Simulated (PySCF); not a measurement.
Predicted microwave data (PBE0/def2-SVPD in PySCF (dipole) on a GFN2-xTB geometry, gas phase) for one isomer of C5H9NO:

| Property | Result |
| --- | --- |
| Rotational constants | A = 3987, B = 2193, C = 1565 MHz |
| Dipole components | \|μa\| = 1.18 D, \|μb\| = 3.18 D, \|μc\| = 0.80 D |
| Inertial defect | -34.36 u·Å² |
| κ | -0.48 |

Question: Which structure is it? (One computed conformer of each.)
A. `[CH3:1][O:2][C@@H:3]1[CH:4]=[N:5][CH2:6][CH2:7]1` with C1–O2–C3–C4 -170°, O2–C3–C4–N5 -131°, C4–N5–C6–C7 8°, N5–C6–C7–C3 -13°, O2–C3–C7–C6 131°
B. `[CH3:1][N:2]([CH3:3])/[CH:4]=[CH:5]/[CH:6]=[O:7]` with C4–C5–C6–O7 0°
C. `[CH2:1]=[C:2]([CH2:3][CH3:4])[C:5]([NH2:6])=[O:7]` with C1–C2–C3–C4 96°, C1–C2–C5–N6 40°, C2–C5–N6–H 3° and 180°
D. `[CH2:1]=[CH:2][C:3](=[O:4])[N:5]([CH3:6])[CH3:7]` with C1–C2–C3–O4 28°, C2–C3–N5–C6 4°
E. `[CH3:1][O:2][C:3]1=[CH:4][CH2:5][NH:6][CH2:7]1` with C1–O2–C3–C4 -2°, C3–C4–C5–N6 13°, C4–C5–N6–C7 -21°, C5–N6–C7–C3 21°, O2–C3–C7–N6 167°

Answer: C. It is C=C(CC)C(N)=O, an asymmetric top, point group C1. The candidates at the same level (rigid rotor, commonest isotopes):

```tsv
SMILES	A (MHz)	B (MHz)	C (MHz)	μa (D)	μb (D)	μc (D)	Δ (u·Å²)	point group	rotor
C=C(CC)C(N)=O	3987	2193	1565	1.18	3.18	0.80	-34.36	C1	asymmetric top
CN(C)/C=C/C=O	6428	1347	1130	5.85	1.44	0.14	-6.68	–	near-prolate asymmetric top
C=CC(=O)N(C)C	4712	2043	1471	1.39	3.50	0.12	-11.06	C1	asymmetric top
CO[C@@H]1C=NCC1	6529	1881	1563	1.77	1.84	1.27	-22.68	C1	asymmetric top
COC1=CCNC1	6594	1873	1519	1.41	1.19	0.81	-13.73	C1	asymmetric top
```

`COC1=CCNC1` has A 65 % too high; `CN(C)/C=C/C=O` has A 61 % too high; `C=CC(=O)N(C)C` has A 18 % too high; `CO[C@@H]1C=NCC1` has A 64 % too high. No structure here is proved a minimum.

Timing: 5 timed runs behind this (TDDFT PBE0/def2-SVPD; inputs of 16 atoms) needed 31 s to 1.7 min of wall time each (median 34 s), on one thread of Arm Neoverse V2 or Intel Xeon Platinum 8488C (where recorded). Some hosts were shared, so the times are rough.
